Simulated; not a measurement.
Molecule: GeF$_{2}$, charge 0, multiplicity 3. SMILES: [F][Ge][F]
Coordinates optimised at B3LYP-D3(BJ)/def2-TZVP:
```xyz
3

Ge     0.0018    -0.0023     0.3428
F      0.7118     1.2940    -0.6045
F     -0.7182    -1.2858    -0.6143
```
Charge 0, spin multiplicity 3. This triplet is an excited state: the ground state of GeF$_{2}$ is a closed-shell singlet, whose electron affinity is much smaller than the values below.

Property: vertical electron affinity (to the doublet state of charge -1; a negative value means that the extra electron is unbound and the number depends on the basis; each state is the SCF solution reached for its spin), in eV. Cores are frozen in MP2, double hybrids, RPA and coupled cluster. Open shells: UHF or UKS. Spin-orbit coupling is left out. Frozen are the shells of the preceding noble gas and the d and f shells that filled before the atom's block. No relativistic terms. Only the aug- sets hold the full diffuse shells that anions need, so the other rows hang on the basis. Basis-set limits of correlation are two-point, X^-3; Hartree-Fock from the larger set. [CCSD(T)-MP2]/basis is that difference in the basis named.

| level | program | vertical electron affinity (eV) |
|---|---|---|
| HF/aug-cc-pVDZ | unnamed code | 2.82 |
| HF/aug-cc-pVTZ | unnamed code | 2.77 |
| HF/aug-cc-pVQZ | unnamed code | 2.77 |
| SVWN5/def2-TZVPD | unnamed code | 4.10 |
| r2SCAN/def2-TZVPD | unnamed code | 3.71 |
| B3LYP/def2-TZVPD | unnamed code | 4.00 |
| PBE0/def2-TZVPD | unnamed code | 3.78 |
| BHLYP/def2-TZVPD | unnamed code | 3.87 |
| CAM-B3LYP/def2-TZVPD | unnamed code | 4.05 |
| wB97X-V/def2-TZVPD | unnamed code | 3.91 |
| wB97X/def2-TZVPD | unnamed code | 4.13 |
| B2PLYP/def2-TZVPD | unnamed code | 3.79 |
| MP2/aug-cc-pVTZ | unnamed code | 3.61 |
| RI-MP2/aug-cc-pVTZ | unnamed code | 3.61 |
| RI-MP2/aug-cc-pVQZ | unnamed code | 3.67 |
| SCS-MP2/aug-cc-pVDZ | unnamed code | 3.56 |
| CCSD/aug-cc-pVTZ | unnamed code | 3.74 |
| CCSD(T)/aug-cc-pVDZ | unnamed code | 3.68 |
| CCSD(T)/aug-cc-pVTZ | unnamed code | 3.78 |
| RI-MP2/CBS(aug-cc-pVTZ,aug-cc-pVQZ)+[CCSD(T)-MP2]/aug-cc-pVDZ | unnamed code | 3.88 |
| RI-MP2/CBS(aug-cc-pVTZ,aug-cc-pVQZ)+[CCSD(T)-MP2]/aug-cc-pVTZ | unnamed code | 3.88 |
